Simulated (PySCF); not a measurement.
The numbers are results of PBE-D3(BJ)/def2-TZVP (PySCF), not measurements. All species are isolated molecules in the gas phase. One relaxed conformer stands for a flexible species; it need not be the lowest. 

Reference species (SMILES): `C(=C\S)/S` (H–S–C–C torsion 180°, C–C–S–H torsion 0°) (neutral, multiplicity 1).

The S1 oscillator strength is 0.000 and the HOMO comes out as -4.86 eV.

Changed species: `C1SCS1`.

**Question.** Predict the effect on the S1 oscillator strength and HOMO.

**Answer.** the S1 oscillator strength stays essentially unchanged; the HOMO falls by 0.47 eV, to -5.33 eV.
